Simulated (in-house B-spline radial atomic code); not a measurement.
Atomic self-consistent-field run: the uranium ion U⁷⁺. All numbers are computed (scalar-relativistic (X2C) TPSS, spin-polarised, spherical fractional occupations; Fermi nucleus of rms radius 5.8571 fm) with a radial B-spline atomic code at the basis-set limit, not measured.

Command:
```bash
python run_scf.py task.json out
```
Settings (nuclear radius in fm, mass in u):
```
Z                92
configuration    [Xe] 4f14 5d10 6s2 6p5
hamiltonian      x2c
method           tpss,tpss
spin_polarised   True
nucleus          fermi
rms_radius       5.8571
atomic_mass      238.05079
speed_of_light   137.035999084
```

Output (hartree, bohr):
```
 radial grid: 67 intervals, B-splines of order 8, outer radius 24.9351 bohr

 iter        energy (Eh)    residual
    1      -27976.894180    1.38e-01
    2      -27976.899628    2.44e-03
    3      -27976.899703    6.51e-04
    4      -27976.899705    2.69e-04
    5      -27976.899705    2.70e-05
    6      -27976.899705    8.18e-06
    7      -27976.899705    2.96e-06
    8      -27976.899705    1.03e-06
    9      -27976.899705    4.25e-07

 total energy                    -27976.89970
 kinetic                           34264.1470
 electron-nucleus                 -71942.9328
 Hartree                           10183.0999
 exchange-correlation               -481.2139

 orbital      occ     eigenvalue          <r>       <r^2>       <1/r>       r_max
 1s up      1.000     -4246.9249    0.0127126  0.00023361     141.639    0.007051
 1s down    1.000     -4246.9226    0.0127126  0.00023361     141.639    0.007051
 2s up      1.000      -796.5078    0.0562922  0.00382884      33.894     0.04807
 2s down    1.000      -796.5070    0.0562922  0.00382883      33.894     0.04807
 2p up      3.000      -667.9234     0.052547   0.0034024     24.7782     0.04038
 2p down    3.000      -667.9218    0.0525471   0.0034024     24.7782     0.04038
 3s up      1.000      -203.8120      0.14714     0.02494     11.9556      0.1368
 3s down    1.000      -203.8108     0.147141     0.02494     11.9556      0.1368
 3p up      3.000      -167.8874     0.150828   0.0265181     9.58054      0.1388
 3p down    3.000      -167.8860     0.150828   0.0265181     9.58051      0.1388
 3d up      5.000      -134.2968     0.138276   0.0223579     8.66177      0.1139
 3d down    5.000      -134.2954     0.138276   0.0223578     8.66177      0.1139
 4s up      1.000       -54.5418     0.320116    0.115809     5.01304      0.3051
 4s down    1.000       -54.5400     0.320116    0.115808     5.01294      0.3051
 4p up      3.000       -42.7116     0.343238    0.133945     4.17946      0.3244
 4p down    3.000       -42.7098     0.343233    0.133939     4.17946      0.3244
 4d up      5.000       -30.0930     0.357986     0.14756     3.70987      0.3288
 4d down    5.000       -30.0908     0.357972    0.147547     3.70998      0.3288
 5s up      1.000       -14.7204     0.667011    0.497038     2.18972      0.6346
 5s down    1.000       -14.7153     0.667121     0.49718     2.18918      0.6347
 5p up      3.000       -11.0251     0.744727    0.621841     1.84131      0.7003
 5p down    3.000       -11.0209     0.744665    0.621634     1.84111      0.7005
 4f up      7.000       -17.0747     0.354656    0.147276     3.35234      0.2857
 4f down    7.000       -17.0721      0.35463    0.147253     3.35252      0.2857
 5d up      5.000        -6.9191     0.868786    0.854675     1.52577      0.7912
 5d down    5.000        -6.9122     0.867636    0.852102     1.52739      0.7911
 6s up      1.000        -4.7404      1.38587     2.12991    0.978866       1.313
 6s down    1.000        -4.7046      1.38328     2.12328    0.982527       1.311
 6p up      3.000        -3.6886      1.59557     2.82506    0.820655       1.507
 6p down    2.000        -3.6488      1.59699     2.83183    0.820612       1.506
```


One-electron X2C: radii and densities carry no picture-change correction, so inner-shell <1/r> comes out high (for 1s by about 2 % at Z = 33, 5 % at 54, 10 % at 75, 30 % at 118) and <r> low.

The run behind this took 0.43 s of wall time on one thread (processor not recorded).
